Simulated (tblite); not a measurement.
Compound: C4H6F3P.
Z-matrix (Å and degrees, GFN2-xTB geometry), rows numbered from 1:
```
C 
C   1  1.4868
P   2  1.6725  1  122.57
C   3  1.8924  2   99.71  1  -179.16
C   4  1.5057  3  109.26  2    85.95
F   5  1.3413  4  112.26  3    53.97
F   5  1.3425  4  112.58  3   -66.09
F   5  1.3453  4  112.65  3   174.06
H   1  1.0876  2  111.44  3    -1.45
H   1  1.0910  2  110.30  3  -122.61
H   1  1.0909  2  110.00  3   119.34
H   2  1.0834  1  115.54  3  -179.38
H   4  1.0921  3  109.64  2  -156.28
H   4  1.0908  3  112.05  2   -34.68
```

Computed with GFN2-xTB (tblite): harmonic, unscaled wavenumbers at the GFN2-xTB geometry, gas phase. Against measured fundamentals such values can be off by several per cent, at times by over 20. One conformer, not necessarily the lowest.

Harmonic wavenumbers (cm⁻¹): 30.9, 60.9, 117.5, 174.0, 195.2, 206.8, 289.6, 330.2, 399.1, 472.3, 481.6, 569.3, 715.3, 739.8, 809.3, 827.0, 898.6, 977.2, 1004.9, 1030.6, 1061.9, 1156.5, 1165.6, 1176.3, 1211.4, 1332.4, 1396.8, 1410.7, 1465.3, 1480.7, 2979.6, 2984.2, 2985.1, 2998.7, 3021.7, 3038.0.

A = 3513, B = 938.4, C = 873.4 MHz; mass 142.016 u (most abundant isotopes); point group C1, symmetry number 1.

Task: Zero-point energy?

Result: Half the sum of the wavenumbers: 20597 cm⁻¹ = 246.40 kJ/mol.

Task: What is S at 350 K and 1 bar for an ideal gas of classical rigid rotors and harmonic oscillators?

Result: Translation 174.00, rotation 123.77, vibration 133.05: S = 430.8 J/(mol K).

Task: And Cp and H(350 K) − H(0)?

Result: Cp = 158.36 J/(mol K), of which vibrations give 125.11 (their classical limit is 36 R = 299.3); H(350 K) − H(0) = 34.91 kJ/mol without the zero-point energy, 23.27 from vibrations.

Task: Which modes carry the vibrational entropy at 350 K?

Result: 30.9 cm⁻¹: 25.48; 60.9 cm⁻¹: 19.85; 117.5 cm⁻¹: 14.45; 174.0 cm⁻¹: 11.28; 195.2 cm⁻¹: 10.36; 206.8 cm⁻¹: 9.91 J/(mol K); the other 30 give 41.73 together.

Task: What must be added to the electronic energy to get the Gibbs energy at 350 K and 1 bar?

Result: ZPE + [H(350 K) − H(0)] − T·S = 246.40 + 34.91 − 150.79 = 130.52 kJ/mol.

Task: Blend soft modes into free rotors: weight 1/[1 + (100 cm⁻¹/ν̃)⁴] for the oscillator and the rest for a rotor with moment μB/(μ + B), μ = h/(8π²ν), B = 10⁻⁴⁴ kg m². What vibrational entropy results?

Result: 119.62 J/(mol K) in place of 133.05, which changes −T·S at 350 K by +4.70 kJ/mol.

Task: How do the functions run with temperature in this model?

Result: 
| T (K) | S (J/(mol K)) | Cp (J/(mol K)) | H − H(0) (kJ/mol) | G − H(0) (kJ/mol) | ln q(vib) |
| --- | --- | --- | --- | --- | --- |
| 150 | 327.6 | 93.4 | 9.64 | -39.50 | 3.25 |
| 250 | 383.1 | 126.5 | 20.64 | -75.13 | 5.68 |
| 298.15 | 406.7 | 142.2 | 27.12 | -94.15 | 6.81 |
| 400 | 452.9 | 172.7 | 43.20 | -137.97 | 9.14 |
| 600 | 532.0 | 216.8 | 82.48 | -236.69 | 13.48 |
| 900 | 628.1 | 256.1 | 153.98 | -411.27 | 19.37 |

q(vib) and H(0) count from the zero-point level.

Hindered rotation and anharmonicity are outside this model. Other conformers, if any are populated, would add a mixing term that is left out. The structure is chiral; the term R ln 2 for an equal mix with its mirror image is left out.

Hardware: an Arm Neoverse V2 with one thread, shared host with 32 logical CPUs at a one-minute load of 31. Cost: 0.32 s of wall time. This covers the Hessian and the dipole derivatives.
